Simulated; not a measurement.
Stepwise reaction of `[CH3][GeH]([CH3])[CH3]` with hydrogen, as a gas-phase model of exchange steps in deposition or etching. ΔE in kJ/mol; ΔG adds harmonic PBE0-D4 terms to CCSD(T)/CBS, at 1 bar.

Isolated molecules relaxed with PBE0-D4/def2-TZVP; ΔE leaves out vibrations. CCSD(T)/CBS adds triple-zeta CCSD(T) − MP2 to the extrapolated MP2 energy (def2 sets, frozen cores). This one scheme is used for every species. DFT in def2-TZVPP. B3LYP here is the variant with VWN-RPA as its local correlation; programs differ in this. For Ge outer-core shells are correlated without core-valence functions, which leaves a few kJ/mol of doubt a bond. Scalar relativity is left out up to krypton.

```csv
step,reaction,PBE-D4,B3LYP-D4,ωB97M-V,CCSD(T)/CBS,ΔG(400 K)
1,`[CH3][GeH]([CH3])[CH3]` + H₂ → `[CH3][GeH2][CH3]` + CH₄,-36.6,-40.6,-38.0,-35.2,-30.7
2,`[CH3][GeH2][CH3]` + H₂ → `[CH3][GeH3]` + CH₄,-38.1,-42.3,-39.7,-36.4,-29.6
3,`[CH3][GeH3]` + H₂ → GeH₄ + CH₄,-39.6,-44.0,-41.4,-37.5,-27.9
```

Q: By hand: ΔE of the 3 steps together at CCSD(T)/CBS.

A: (-35.2) + (-36.4) + (-37.5) = -109.1 kJ/mol, or -36.4 kJ/mol a step.

In ΔE the steps differ by no more than 2.3 kJ/mol. All are downhill at CCSD(T)/CBS. ΔG lies between -30.7 and -27.9 kJ/mol a step. PBE-D4 differs from CCSD(T)/CBS by -2.1 to -1.4 kJ/mol a step. Isolated molecules leave out the surface, adducts and barriers. Largest T1 diagnostic: 0.012.

Wall-clock times of runs on species here (2 to 14 atoms): PBE-D4/def2-TZVPP single point (6 runs), 0.1 to 3.9 s each; PBE0-D4/def2-TZVP vibrational analysis (6 runs), 0.15 s to 4.2 min each. They ran on 2 to 4 threads of Intel Xeon Platinum 8488C (where recorded). Some hosts were shared with other jobs. The program was a development build.
